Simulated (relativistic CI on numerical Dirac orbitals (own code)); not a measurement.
Method of calculation: Dirac-Coulomb-Breit CI, orbitals from a KLI potential per configuration, a model potential for QED, unscaled Slater integrals (own radial code, finite nucleus).

The strongest absorption lines from the ground level of an ion, among the configurations computed and to levels below about 44700 eV (vacuum wavelength in nm, gf): 0.02792 (0.022), 0.02832 (0.023), 0.03048 (0.048), 0.03144 (0.06), 0.03797 (0.13), 0.04182 (0.27), 0.11959 (0.57), 3.8468 (0.0061).

**Question.** Which ion is it?
A. Og CXVI
B. Mt CVII
C. Mt CIX
D. Pa LXXXIX

**Answer.** B. Mt CVII has 3 electrons and the ground level 2s 2S_1/2; the strongest line goes to 2p 2P°_3/2. The pattern of lines fixes the number of electrons, and along that sequence the line energies rise steadily with the charge (about as its square where n changes within one kind of shell, about linearly where n is kept but much faster in heavy ions where fine structure, which grows about as Z⁴, sets the gap, and irregularly where shells cross), which fixes Z. Configurations outside the model, such as inner-shell arrays, can give stronger lines. At this charge energies of transitions that change n are usually good to better than 1 %, and those within a shell (Δn = 0) to a few per cent.

Cost: the calculation behind this needed 0.77 s of wall time on one thread (processor not recorded).
